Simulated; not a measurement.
# Four-centre ligand exchange

Start structure (GaSiH7O, closed shell), relaxed at PBE0-D4/def2-TZVP:

```
10
angstrom
Ga -0.2649 -1.1698 -0.2603
Si 1.2773 0.6516 -0.6852
H -1.5415 -1.2862 -1.1850
H 0.1916 -2.4214 0.5710
H -0.9360 0.8513 1.3218
O -1.2948 -0.0445 1.3240
H 1.2616 1.1848 -2.0774
H 0.8408 1.8037 0.1831
H 2.7004 0.4010 -0.3211
H -2.2346 0.0296 1.1291
```

The step: GaSiH₅ ([SiH3][GaH2]) + H₂O → GaH₃O ([OH][GaH2]) + SiH₄; bonds formed: Si2–H5; dative contacts that become bonds: Ga1–O6; bonds broken: Ga1–Si2, H5–O6. Basis: def2-TZVPP and def2-QZVPP; cores frozen in the correlated methods. Filled d shells of the heavier atoms are correlated. The def2 sets are not built for correlating such inner shells, so the correlated values are less sure here. Extrapolation: Hartree–Fock as exp(−7.88 √X), correlation as X^−2.97. Energies below are by CCSD(T) at an estimated basis limit (MP2 extrapolated from triple and quadruple zeta, plus CCSD(T) − MP2 in triple zeta).

What are the electronic barrier and the energy of the step, from the start structure to the end structure? (Judge from chemistry; the value comes from the calculation.)

By the calculation: Barrier 130.7 kJ/mol; step energy -3.9 kJ/mol (downhill); reverse barrier, their difference, 134.6 kJ/mol. Barrier and step energy count from the start structure, the reverse barrier from the end structure.

The saddle point: One imaginary mode of 1315i cm⁻¹.
```json
{"pair": "Ga1–O6", "start (Å)": "2.20", "saddle (Å)": "1.96", "end (Å)": "1.79"}
{"pair": "Si2–H5", "start (Å)": "2.99", "saddle (Å)": "1.83", "end (Å)": "1.50"}
{"pair": "Ga1–Si2", "start (Å)": "2.42", "saddle (Å)": "2.70", "end (Å)": "3.38"}
{"pair": "H5–O6", "start (Å)": "0.96", "saddle (Å)": "1.32", "end (Å)": "2.93"}
```

Zero-point energy (harmonic, PBE0-D4): ZPE is 164.6 kJ/mol at the start and 150.6 kJ/mol at the saddle, so the barrier goes from 130.7 to 116.6 kJ/mol.

T1 diagnostic: at most 0.015. The end structure is not quite a true minimum (one mode of 56i cm⁻¹).

Labels in which every atom is bracketed show which atoms are joined, not bond orders.

For scale, one of the runs: CCSD(T)/def2-TZVPP, 219 basis functions, launched by `dft run in.yaml --threads 4 --pin off --events-out ev --progress --plain --max-ram 9574MiB`. The run took 89 s on 4 CPU threads of an Intel Xeon (shared host), with 3.2 GiB of host memory at its peak.
